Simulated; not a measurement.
Program: an electronic-structure code.

Input:

```yaml
crystal:
  periodic: [false, false, false]
  atoms:
    - { symbol: Sn, position_ang: [0.192316, 0.041096, 0.316677] }
    - { symbol: H, position_ang: [-0.005116, -0.075869, 2.022016] }
    - { symbol: Cl, position_ang: [2.51295, -0.023511, -0.140587] }
    - { symbol: H, position_ang: [-0.460578, 1.406724, -0.501402] }
    - { symbol: Cl, position_ang: [-0.762672, -1.89524, -0.651405] }
basis:
  gaussian: { orbitals: def2-SVP }
hamiltonian:
  xc: pbe
neb:
  order_check: false
  images: 5
  f_tol: 0.05
  max_iterations: 8
  initial_path: linear
  final_atoms:
    - { symbol: Sn, position_ang: [-0.9678978, 0.48153678, 0.1535466] }
    - { symbol: H, position_ang: [1.72901237, -0.66248904, 1.92218051] }
    - { symbol: Cl, position_ang: [1.92868485, 0.23225521, 0.99916722] }
    - { symbol: H, position_ang: [-0.17773497, 1.19089398, -1.31286532] }
    - { symbol: Cl, position_ang: [-1.03516445, -1.78899692, -0.71673] }
  relax_end_points: true
```

Launched with:

```bash
$ dft run input.yaml --threads 1 --pin off --max-ram 2048MiB --backend cpu --events-out ev --progress --plain --runs-dir out
```

Problem. What happens when this is run?

Solution. The program refused the input.

```
Error: invalid value for `basis.gaussian`: such a run doesn't read neb.relax_end_points; remove what it names
```

Time and hardware: the PBE/def2-SVP path search behind this (5 atoms in its input) lasted 0.02 s of wall time on one thread of Arm Neoverse V1. The host was shared, so the time is rough. The program was a development build.
